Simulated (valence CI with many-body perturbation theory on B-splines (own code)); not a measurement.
**Es XXXV: input, log and results**

Calculated by configuration interaction combined with many-body perturbation theory (CI+MBPT): five valence electrons over a frozen Dirac-Fock core [Kr] 4d10 4f14, radial functions for each j: 11 s, 11 p, 10 d, 8 f, 5 g, 2 h, with the one-electron correlation potential Σ1 (screened to all orders), the two-electron term Σ2, the three-electron term Σ3, Breit, model QED; selected single and double excitations, second order for the rest, scaled by the run's own slope (own B-spline code, finite nucleus).

Command, and the settings that its task file holds:

```sh
python run_cv.py task.json out
```

```
atom Es  Z=99  mass_number=252  rms_radius_fm=5.8505
core [Kr] 4d10 4f14
valence 5s2 5p3
avg = 1
basis = M
breit = 1
cap = 32000
capref = 2000
cscale = 1
de = 0.0
dress = 0
eps = 2e-08
extrap = 1
h = 0.27
hh = 1
l2 = 3
lcore = 6
maxit = 60
n2 = 5
natural = 1
nlev = 150
nno = [5, 5, 5, 4, 2, 1]
nroot = 36
nsp = [6, 6, 5, 4, 3, 1]
pt2 = 1
qed = 1
rpa = 1
s1 = 1
s2 = 1
s3 = 1
screen = 1
tol = 2e-05
whole = 1
```

(1) Roughly how long does this run take on one core of Arm Neoverse V1, and how much memory?

Log. The first blocks belong to the next ion, which gives the ionisation energy. Fields: 2J, parity (1 odd), roots, reference size, generating configurations, candidates as configurations/state functions, variational space P, stored matrix elements, Davidson steps; e2 is the range of second-order energies in hartree. The first line gives the box (bohr), its intervals, the orbitals and the steps of their self-consistent field. Window is the range of levels sought, series limit the energy at which the first omitted orbital would enter, core excitation an estimate of the first excitation out of the core, left out the lowest levels not solved, and shifts from estimates the range by which levels moved from their first estimate, all in cm⁻¹.

```
rmax 8.0 intervals 60 orbitals 83 references ['5s2 5p3', '5s 5p4', '5s2 5p2 5d', '5p5', '5s 5p3 5d'] scf 4 t 1.4
2J=0 par=0 roots 2 ref 16 generators 5 cand 12761/20291 P 2313/3199 nnz 1.4e+06 it 5
2J=0 par=0 roots 2 ref 16 generators 9 cand 17203/30100 P 3475/5018 nnz 2.9e+06 it 5
   second order: generators 19 cand 31596/59965 e2 -0.00004 -0.00002
reference levels 1402, estimated 39, window 1875932 1/cm; series limit 6665926, core excitation 2344915
2J=3 par=1 roots 4 ref 154 generators 11 cand 39896/353013 P 1677/6400 nnz 4.3e+06 it 4
2J=3 par=1 roots 4 ref 154 generators 22 cand 68152/854195 P 6383/31990 nnz 8.1e+07 it 6
   second order: generators 41 cand 81400/1117991 e2 -0.00128 -0.00023
2J=5 par=1 roots 2 ref 171 generators 6 cand 34386/306920 P 1542/6400 nnz 3.9e+06 it 4
2J=5 par=1 roots 2 ref 171 generators 20 cand 78070/1208843 P 5670/31994 nnz 8.6e+07 it 5
   second order: generators 30 cand 89276/1560006 e2 -0.00068 -0.00036
2J=1 par=1 roots 2 ref 90 generators 6 cand 30958/164539 P 1875/6397 nnz 4.2e+06 it 4
2J=1 par=1 roots 2 ref 90 generators 14 cand 53742/359253 P 7583/31565 nnz 7.8e+07 it 5
   second order: generators 27 cand 71745/567259 e2 -0.00024 -0.00010
2J=3 par=0 roots 4 ref 138 generators 7 cand 33680/321667 P 1550/6400 nnz 4.3e+06 it 5
2J=3 par=0 roots 4 ref 138 generators 22 cand 62176/695619 P 5974/31996 nnz 8.5e+07 it 6
   second order: generators 38 cand 96393/1421446 e2 -0.00098 -0.00040
2J=5 par=0 roots 4 ref 147 generators 7 cand 33019/397379 P 1407/6396 nnz 4.2e+06 it 5
2J=5 par=0 roots 4 ref 147 generators 22 cand 72331/1045081 P 5494/31993 nnz 7.8e+07 it 13
   second order: generators 37 cand 99284/1879456 e2 -0.00160 -0.00088
2J=1 par=0 roots 3 ref 85 generators 8 cand 37083/212935 P 1944/6400 nnz 4.1e+06 it 5
2J=1 par=0 roots 3 ref 85 generators 19 cand 55406/366989 P 7875/31997 nnz 8.2e+07 it 6
   second order: generators 31 cand 90170/764093 e2 -0.00021 -0.00015
2J=7 par=0 roots 2 ref 115 generators 3 cand 21874/343413 P 1253/6392 nnz 5e+06 it 4
2J=7 par=0 roots 2 ref 115 generators 16 cand 74464/1129529 P 4411/31985 nnz 9e+07 it 5
   second order: generators 32 cand 98261/1928748 e2 -0.00137 -0.00119
left out: unestimated 2761402, estimated 2098534, shifts from estimates -35 to 15
operators 8.7
```

The Davidson iterations converged.

No measured spectrum was set against this ion. As an estimate, large intervals hold to a few tenths of a per cent, small ones and those within an open d or f shell to about a per cent. Among the levels kept, up to 260 cm⁻¹ of a level comes from second order outside the variational space, and about a tenth of that is noise between levels of different J, which matters for small intervals. The list stops below the first excitations out of the core.

- Valence energy: -252.6261 hartree
- Ionisation energy: 1169.8 eV (NIST: 1180 ± 60 eV (theoretical))
- Reference configurations for the orbitals: 5s2 5p3, 5s 5p4, 5s2 5p2 5d, 5p5, 5s 5p3 5d
- Radial orbitals: 83
- Box radius: 7.997 bohr
- Largest variational space: 31997
- Lowest levels: (5s^2 5p1/2^2 5p3/2) J=3/2 0, (5s^2 5p1/2 5p3/2^2) J=3/2 885950, (5s^2 5p1/2 5p3/2^2) J=5/2 915990, (5s^2 5p1/2 5p3/2^2) J=1/2 955190, (5s^2 5p1/2^2 5d3/2) J=3/2 1020500, (5s^2 5p1/2^2 5d5/2) J=5/2 1221300, (5s 5p1/2^2 5p3/2^2) J=5/2 1550300, (5s 5p1/2^2 5p3/2^2) J=1/2 1633700, (5s 5p1/2^2 5p3/2^2) J=3/2 1641300, (5s^2 5p3/2^3) J=3/2 1847000 cm⁻¹

Levels are named by their leading jj configuration (3d3/2^4 stands for four electrons in 3d with j = 3/2), which in mixed levels can hold well under half, so a name can repeat and another be missing.

Results:

(1) 2.4 min on 1 thread of Arm Neoverse V1, on a shared host, peak memory 1.2 GiB.
